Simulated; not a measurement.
## Relaxing a trial structure of CH7BeGaS

The starting geometry of this gas-phase singlet was optimised with GFN2-xTB.

```xyz
11

C    -1.4279    2.8435    0.6277
Be   -1.6591    0.6891    0.1170
Ga    0.1177    0.8690    2.1772
S    -1.9561    1.6893    1.9257
H    -2.7462    0.4554   -0.5546
H    -2.2180    3.5751    0.4880
H    -0.4918    3.3429    0.8982
H    -1.2784    2.3006   -0.3139
H     1.2372    1.8964    1.8283
H     0.4070   -0.4328    2.9619
H    -0.4116    0.1531    0.0142
```

Q: Predict what it relaxes into with PBE-D3(BJ)/def2-SVP.

A: A new bond forms, giving a structure with H11 bridging Ga3 and Be2, given below by its coordinates. Contacts that close: Ga3–H11 (2.34 → 1.76 Å).

The energy falls by 0.81 eV over 28 steps:

```tsv
step	E − E(last) (eV)
1	0.813
4	0.113
7	0.051
10	0.025
13	0.012
16	0.006
19	0.003
22	0.001
25	0.000
28	0.000
```

Final geometry (Å):

```json
{"atom": "C", "x (Å)": "-1.4815", "y (Å)": "3.2824", "z (Å)": "0.7184"}
{"atom": "Be", "x (Å)": "-1.7668", "y (Å)": "0.3296", "z (Å)": "0.3525"}
{"atom": "Ga", "x (Å)": "0.2645", "y (Å)": "0.5381", "z (Å)": "1.7812"}
{"atom": "S", "x (Å)": "-1.7574", "y (Å)": "1.8273", "z (Å)": "1.8181"}
{"atom": "H", "x (Å)": "-2.5316", "y (Å)": "0.1441", "z (Å)": "-0.7463"}
{"atom": "H", "x (Å)": "-2.3412", "y (Å)": "3.3750", "z (Å)": "0.0291"}
{"atom": "H", "x (Å)": "-1.4173", "y (Å)": "4.1795", "z (Å)": "1.3617"}
{"atom": "H", "x (Å)": "-0.5439", "y (Å)": "3.1762", "z (Å)": "0.1419"}
{"atom": "H", "x (Å)": "1.3549", "y (Å)": "1.3102", "z (Å)": "0.9565"}
{"atom": "H", "x (Å)": "0.3582", "y (Å)": "-0.2717", "z (Å)": "3.1154"}
{"atom": "H", "x (Å)": "-0.5652", "y (Å)": "-0.5092", "z (Å)": "0.6413"}
```

The end wasn't checked by frequencies. Run with an electronic-structure code, 36 s on 2 threads of Intel(R) Xeon(R) 6975P-C (Granite Rapids), with other jobs on the host.
